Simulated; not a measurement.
RhCl porphine (C20H12ClN4Rh). The state is a singlet with charge 0. Geometry r2SCAN-D4/def2-SVP; atoms count from 1.

| atom | x (Å) | y (Å) | z (Å) |
| --- | --- | --- | --- |
| C1 | 2.662 | 3.361 | -0.066 |
| C2 | 3.142 | 2.682 | -1.149 |
| C3 | 2.363 | 1.474 | -1.265 |
| C4 | 2.530 | 0.514 | -2.257 |
| C5 | 1.794 | -0.659 | -2.388 |
| C6 | 1.989 | -1.641 | -3.426 |
| C7 | 1.064 | -2.625 | -3.219 |
| C8 | 0.304 | -2.246 | -2.054 |
| C9 | -0.751 | -2.981 | -1.521 |
| C10 | -1.496 | -2.638 | -0.398 |
| C11 | -2.583 | -3.420 | 0.137 |
| C12 | -3.062 | -2.741 | 1.221 |
| C13 | -2.269 | -1.544 | 1.350 |
| C14 | -2.453 | -0.571 | 2.327 |
| C15 | -1.701 | 0.589 | 2.473 |
| C16 | -1.911 | 1.582 | 3.497 |
| C17 | -0.987 | 2.567 | 3.289 |
| C18 | -0.211 | 2.177 | 2.138 |
| C19 | 0.825 | 2.925 | 1.589 |
| C20 | 1.588 | 2.569 | 0.483 |
| N21 | 1.438 | 1.414 | -0.249 |
| N22 | -0.648 | 0.960 | 1.670 |
| N23 | -1.308 | -1.512 | 0.368 |
| N24 | 0.778 | -1.057 | -1.551 |
| H25 | 2.995 | 4.316 | 0.340 |
| H26 | 3.953 | 2.962 | -1.821 |
| H27 | 3.308 | 0.699 | -3.002 |
| H28 | 2.744 | -1.572 | -4.209 |
| H29 | 0.900 | -3.535 | -3.795 |
| H30 | -1.018 | -3.909 | -2.032 |
| H31 | -2.924 | -4.369 | -0.276 |
| H32 | -3.881 | -3.015 | 1.887 |
| H33 | -3.263 | -0.732 | 3.043 |
| H34 | -2.674 | 1.519 | 4.273 |
| H35 | -0.832 | 3.484 | 3.858 |
| H36 | 1.059 | 3.878 | 2.069 |
| Rh37 | 0.002 | -0.001 | 0.001 |
| Cl38 | -1.466 | 1.096 | -1.335 |

In the def2 sets Rh takes a core potential; there is no spin–orbit coupling. Single mean-field runs in def2-TZVP are fitted with def2-universal-jkfit. The restricted singlet is unstable towards broken spin symmetry in Hartree–Fock (as tested in another run); at PBE0-D4/def2-TZVP this wasn't settled.

**Question.** Estimate the Mulliken populations of the heavy atoms from the PBE0/def2-TZVP orbitals of the program.

**Answer.** 
```
atom  charge (e)  d electrons
  C1       -0.20            –
  C2       -0.20            –
  C3        0.36            –
  C4       -0.54            –
  C5        0.36            –
  C6       -0.20            –
  C7       -0.20            –
  C8        0.36            –
  C9       -0.54            –
 C10        0.36            –
 C11       -0.20            –
 C12       -0.20            –
 C13        0.36            –
 C14       -0.54            –
 C15        0.36            –
 C16       -0.20            –
 C17       -0.20            –
 C18        0.36            –
 C19       -0.54            –
 C20        0.36            –
 N21       -0.12            –
 N22       -0.12            –
 N23       -0.12            –
 N24       -0.12            –
Rh37        0.12         7.58
Cl38       -0.27            –
```
Mulliken values depend strongly on the basis.

**Question.** And the Mayer bond orders between heavy atoms (over 0.3)?

**Answer.** N21–Rh37 0.63 (2.03 Å); N22–Rh37 0.63 (2.03 Å); N23–Rh37 0.63 (2.03 Å); N24–Rh37 0.63 (2.03 Å); Rh37–Cl38 1.25 (2.27 Å); C1–C2 1.59 (1.37 Å); C1–C20 1.11 (1.44 Å); C2–C3 1.11 (1.44 Å); C3–C4 1.28 (1.39 Å); C3–N21 1.20 (1.38 Å); C4–C5 1.28 (1.39 Å); C5–C6 1.11 (1.44 Å); C5–N24 1.20 (1.38 Å); C6–C7 1.59 (1.37 Å); C7–C8 1.11 (1.44 Å); C8–C9 1.28 (1.39 Å); C8–N24 1.20 (1.38 Å); C9–C10 1.28 (1.39 Å); C10–C11 1.11 (1.44 Å); C10–N23 1.20 (1.38 Å); C11–C12 1.59 (1.37 Å); C12–C13 1.11 (1.44 Å); C13–C14 1.28 (1.39 Å); C13–N23 1.20 (1.38 Å); C14–C15 1.28 (1.39 Å); C15–C16 1.11 (1.44 Å); C15–N22 1.20 (1.38 Å); C16–C17 1.59 (1.37 Å); C17–C18 1.11 (1.44 Å); C18–C19 1.28 (1.39 Å); C18–N22 1.20 (1.38 Å); C19–C20 1.28 (1.39 Å); C20–N21 1.20 (1.38 Å).
